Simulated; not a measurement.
The numbers below are computed, except where a source is named.
The lawrencium ion Lr5+ is in [Rn] 5f(5/2: 6, 7/2: 6). Level of theory: Dirac Kohn-Sham, PBE, spin-unpolarised, spherical densities, finite nucleus; Fermi nuclear charge, rms radius of each element as measured or else 0.836 A^(1/3) + 0.57 fm (a radial shooting solver on a logarithmic mesh with Libxc functionals). Sub-shells are occupied by j as written (lower j first in brackets). One electron is removed from 5f5/2, 5f7/2, 6p3/2, 6p1/2 in turn, with full relaxation. Which removal costs least, and what does each cost?

Answer. 5f7/2 81.846 eV; 5f5/2 84.902 eV; 6p3/2 88.948 eV; 6p1/2 111.18 eV. The 5f7/2 electron leaves first.

Timing: 5 timed runs behind this took 0.19 to 0.2 s of wall time each (median 0.19 s), on one thread (processor not recorded).
